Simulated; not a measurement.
Rg, 111 electrons, occupied as [Rn] 5f14 6d10 7s1 (a chosen configuration; the ground configuration is not known).

Calculated with a radial shooting solver on a logarithmic mesh with Libxc functionals: non-relativistic Kohn-Sham, PW91, spin-polarised, spherical densities, point nucleus; open shells are filled with parallel spins first (spin-orbit coupling, left out, can overturn this in heavy ions); relativity is left out, which matters for an element this heavy.

Energy parts (eV):
part                       energy
total                 -1090746.03
kinetic                1090561.51
electron-nucleus      -2586070.82
Hartree                 420949.23
exchange-correlation    -16185.95

Orbitals (lengths in bohr, moments of r in powers of bohr):
orbital	occ.	eigenvalue (eV)	<1/r>	<r^4>
1s up	1	-148355.5	110.4	1.536e-07
1s down	1	-148355.5	110.4	1.536e-07
2s up	1	-26731.81	26.40	0.00002333
2s down	1	-26731.81	26.40	0.00002333
2p up	3	-26023.64	26.45	0.00001431
2p down	3	-26023.63	26.45	0.00001431
3s up	1	-7174.304	10.57	0.0007080
3s down	1	-7174.302	10.57	0.0007080
3p up	3	-6812.981	10.55	0.0006027
3p down	3	-6812.979	10.55	0.0006027
3d up	5	-6136.981	10.52	0.0003700
3d down	5	-6136.980	10.52	0.0003700
4s up	1	-2006.882	4.967	0.01197
4s down	1	-2006.878	4.967	0.01197
4p up	3	-1829.089	4.902	0.01184
4p down	3	-1829.086	4.902	0.01184
4d up	5	-1494.656	4.779	0.01120
4d down	5	-1494.654	4.779	0.01120
4f up	7	-1023.354	4.601	0.009049
4f down	7	-1023.352	4.601	0.009049
5s up	1	-480.6354	2.446	0.1712
5s down	1	-480.6304	2.446	0.1712
5p up	3	-403.1493	2.365	0.1925
5p down	3	-403.1438	2.365	0.1925
5d up	5	-262.3946	2.189	0.2544
5d down	5	-262.3877	2.189	0.2544
5f up	7	-83.0178	1.848	0.5277
5f down	7	-83.0093	1.848	0.5277
6s up	1	-71.5570	1.094	3.561
6s down	1	-71.5546	1.095	3.551
6p up	3	-46.5362	0.9959	5.317
6p down	3	-46.5199	0.9967	5.276
6d up	5	-8.7161	0.7269	26.22
6d down	5	-8.5378	0.7335	24.71
7s up	1	-4.0720	0.3410	395.9
7s down	0	-3.4486	0.3404	383.8

The highest occupied level is 7s up at -4.072 eV. Spin moment in Bohr magnetons: 1. The spin density at the nucleus is 15.88 e/bohr^3 (1s 0.03, 2s 0.01, 3s 0.01, 4s 0.00, 5s -0.01, 6s -0.04, 7s 15.88). The electron density at the nucleus is 9.933e+05 e/bohr^3.

Timing: the calculation behind this needed 0.39 s (wall time) on one thread (processor not recorded).
